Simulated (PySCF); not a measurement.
# [Yb(CO3)]+ at several levels of theory

Computed with PySCF 2.14.0 (density fitting, no spin-orbit coupling) at the geometry relaxed with PBE0:

```xyz
5
[Yb(CO3)]+ (singlet in the valence; each metal's 4f electrons, 13 of them, lie in its core potential, out of spins and levels)
Yb    0.0000    0.0000   -0.3566
O     1.1009    0.0000    1.2686
O    -1.1009    0.0000    1.2686
C     0.0000    0.0000    2.1064
O     0.0000    0.0000    3.2786
```

```csv
level,basis,state,HOMO (eV),gap (eV),charge on Yb1 (e),population of f-type functions on Yb1 (polarisation alone where 4f lies in the core),dipole about the centre of mass (D),largest force component (eV/Å)
PBE0,"Yb lcecp-1-SVP with ECP59, O def2-SVP, C def2-SVP",singlet,-12.69,4.06,1.46,0.06,10.17,0.01
HF,the same,singlet,-16.63,10.22,1.78,0.06,12.46,2.24
PBE0,"Yb lcecp-1-TZVP with ECP59, O def2-TZVP, C def2-TZVP",singlet,-12.62,4.07,1.72,0.06,10.39,0.44
```

In the lcecp rows the 4f levels are missing from HOMO and gap, and the state counts the valence alone.

Charges are Mulliken's, which hang on the basis. The relaxation used the grid (50, 194), these runs (75, 302) or, all-electron (x2c bases, spin-free X2C Hamiltonian), (99, 590).

(1) What does TPSSh with Yb lcecp-1-SVP with ECP59, O def2-SVP, C def2-SVP give here?

An lcecp potential fixes the number of 4f electrons, so in runs with it no electron can move into or out of that shell.

## Answers

(1) state singlet, HOMO (eV) -11.76, gap (eV) 2.93, charge on Yb1 (e) 1.44, population of f-type functions on Yb1 (polarisation alone where 4f lies in the core) 0.06, dipole about the centre of mass (D) 9.87, largest force component (eV/Å) 0.72. Time: 7.1 s on 2 threads of Intel(R) Xeon(R) Platinum 8488C (Sapphire Rapids) (shared host), from an already converged density.
